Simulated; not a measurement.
Valence configurations of No II (all share [Rn]). All-electron calculation, Dirac Kohn-Sham, PBE, spin-unpolarised, spherical densities, finite nucleus; open shells are shared between the two j in proportion to 2j + 1; Fermi nuclear charge, rms radius 5.9 fm (estimated from 0.836 A^(1/3) + 0.57 fm). Program: a radial shooting solver on a logarithmic mesh with Libxc functionals. Energies are relative to 5f14 7s1; eigenvalues in eV.

\begin{tabular}{lrrrrrr}
valence & E (eV) & e(5f5/2) & e(5f7/2) & e(6d3/2) & e(6d5/2) & e(7p1/2) \\ \hline
5f14 7s1 & 0.000 & -13.950 & -11.615 & - & - & - \\
5f13.5 7s1.5 & 1.973 & -17.007 & -14.614 & - & - & - \\
5f13.5 6d0.5 7s1 & 3.720 & -16.474 & -14.083 & -7.218 & -6.504 & - \\
5f14 7p1 & 4.561 & -15.753 & -13.414 & - & - & -7.072 \\
5f13 7s2 & 5.116 & -20.212 & -17.761 & - & - & - \\
5f13 6d1 7s1 & 8.323 & -18.978 & -16.531 & -7.964 & -7.155 & - \\
5f13 7s1 7p1 & 10.398 & -21.973 & -19.519 & - & - & -8.013 \\
5f12 6d2 7s1 & 20.243 & -23.976 & -21.417 & -9.351 & -8.358 & - \\
5f12 7s1 7p2 & 27.417 & -30.331 & -27.758 & - & - & -9.706 \\
5f12 7p3 & 33.818 & -31.900 & -29.324 & - & - & -10.407 \\
\end{tabular}

NIST lists [Rn] 5f14 7s1 as the ground configuration; this level of theory agrees among the configurations tried. The energies are those of spherical spin-averaged densities, not of single terms.

Run times: 10 timed runs behind this needed 0.22 to 0.25 s of wall time each (median 0.23 s), on one thread (processor not recorded).
